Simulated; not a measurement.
Consider the formal exchange of groups at the Si–C bond: `C[CH]([SiH3])[SnH3]` + `C#CC[SiH3]` → `C#CC([SiH3])[SiH3]` + `C[CH2][SnH3]`.

Computed with an electronic-structure code on PBE0-D4/def2-TZVP structures; ΔE is electronic, products minus reactants. CCSD(T)/CBS adds triple-zeta CCSD(T) − MP2 to the extrapolated MP2 energy (def2 sets, frozen cores). DFT in def2-TZVPP. def2 core potentials past Kr. For Sn outer-core shells are correlated without core-valence functions, which leaves a few kJ/mol of doubt a bond.

| species | ωB97X-V energy (Eh) |
| --- | --- |
| `C[CH]([SiH3])[SnH3]` | -585.94561 |
| `C#CC[SiH3]` | -407.31669 |
| `C#CC([SiH3])[SiH3]` | -697.97660 |
| `C[CH2][SnH3]` | -295.28747 |

**Question.** Work out ΔE.

**Answer.** ΔE = (-697.97660) + (-295.28747) − (-585.94561) − (-407.31669) = -0.00177 Eh = -4.6 kJ/mol. CCSD(T)/CBS gives -2.8 kJ/mol.

Largest T1 diagnostic among the species: 0.012.

Wall times of runs on species here: PBE0-D4/def2-TZVP vibrational analysis (2 runs), 83 s to 1.9 min each. They ran on 2 to 4 threads of AMD EPYC 9R14 or Arm Neoverse V2. Shared hosts; development build.
